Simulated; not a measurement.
Computed with an electronic-structure code on PBE0-D4/def2-TZVP structures; ΔE is electronic, products minus reactants. CCSD(T)/CBS adds triple-zeta CCSD(T) − MP2 to the extrapolated MP2 energy (def2 sets, frozen cores). This one scheme is used for every species. DFT in def2-TZVPP. B3LYP here is the variant with VWN-RPA as its local correlation; programs differ in this. One conformer a species, not always the lowest.

Consider the substitution at a C–Si bond: `CC[SiH2]CS` + `C=C=N` → `C=C=NCS` + `CC[SiH3]`.

`CC[SiH2]CS`:

Z-matrix (Å, degrees):
```
C
C 1 1.526
H 1 1.093 2 111.6
H 1 1.094 2 111.7 3 -120.0
H 1 1.093 2 111.4 3 120.1
Si 2 1.876 1 113.7 3 -178.3
H 2 1.095 1 110.7 3 58.9
H 2 1.095 1 110.3 3 -57.6
C 6 1.883 2 111.5 1 -54.8
H 6 1.487 2 110.7 1 -175.9
H 6 1.494 2 109.1 1 64.5
S 9 1.814 6 112.9 2 -57.8
H 9 1.092 6 112.4 2 68.0
H 9 1.093 6 108.8 2 -173.9
H 12 1.342 9 97.6 6 54.1
```

`C=C=N`:

Cartesian coordinates in Å:
```
C 0.534 0.284 0.759
C -0.260 -0.178 -0.169
N -1.055 -0.668 -0.949
H 1.449 -0.239 1.002
H 0.286 1.197 1.282
H -0.954 -0.396 -1.925
```

`C=C=NCS`:

Cartesian coordinates in Å:
```
C -1.964 0.617 -1.006
C -0.728 0.277 -0.759
N 0.442 -0.004 -0.594
C 0.914 -0.722 0.572
S 1.806 0.347 1.722
H -2.610 -0.043 -1.570
H -2.349 1.563 -0.651
H 0.097 -1.155 1.158
H 1.574 -1.522 0.237
H 2.818 0.642 0.890
```

`CC[SiH3]`:

```xyz
11

C     0.624    1.256    0.228
C     0.042    0.183   -0.688
Si   -0.619   -1.309    0.238
H     1.000    2.110   -0.341
H     1.455    0.866    0.821
H    -0.127    1.632    0.927
H     0.799   -0.166   -1.399
H    -0.772    0.596   -1.293
H    -1.698   -0.899    1.178
H     0.466   -1.948    1.033
H    -1.172   -2.321   -0.703
```

Is it downhill or uphill in electronic energy at CCSD(T)/CBS, and by how much? (Best estimate.)

The calculation gave: Uphill: ΔE = +59.3 kJ/mol.

What do these levels give: ωB97X-V, ωB97M-V, B2PLYP, PBE, r2SCAN, B3LYP, HF/def2-TZVPP, MP2/def2-TZVPP, SCS-MP2/def2-TZVPP, MP2/def2-QZVPP, HF/CBS(def2), MP2/CBS(def2)? (An estimate is asked.)

The calculation gave: ωB97X-V 55.7, ωB97M-V 60.8, B2PLYP 50.5, PBE 50.2, r2SCAN 56.8, B3LYP 46.3, HF/def2-TZVPP 44.4, MP2/def2-TZVPP 57.1, SCS-MP2/def2-TZVPP 52.2, MP2/def2-QZVPP 59.0, HF/CBS(def2) 44.3, MP2/CBS(def2) 60.4 kJ/mol.

Largest T1 diagnostic among the species: 0.015.

In def2-TZVPP, CCSD(T) changes the Hartree–Fock value by +11.7 kJ/mol (the triples alone add +0.3 kJ/mol) and MP2 changes it by +12.7 kJ/mol. The D4 term adds +7.6 kJ/mol with B3LYP and +4.4 kJ/mol with PBE0; it sums over pairs of atoms, weighted by their polarisabilities, and B3LYP, whose exchange is more repulsive, gets the larger term.

Wall times of runs on species here (6 to 15 atoms): PBE0-D4/def2-TZVPP single point (4 runs), 0.6 to 3.1 s each on 2 to 4 threads, plus one NVIDIA H100 GPU for one of the runs; wB97M-V/def2-TZVPP single point (4 runs), 2.1 to 11 s each on 2 to 4 threads, plus one NVIDIA H100 GPU for one of the runs; MP2/def2-QZVPP single point (3 runs), 4.2 to 32 s each on 2 to 4 threads, plus one NVIDIA H100 GPU for one of the runs; PBE0-D4/def2-TZVP vibrational analysis (2 runs), 15 s to 1.7 min each on 2 to 4 threads. They ran on various AMD EPYC and Arm Neoverse processors (where recorded). Some hosts and some GPUs were shared with other jobs. The program was a development build.
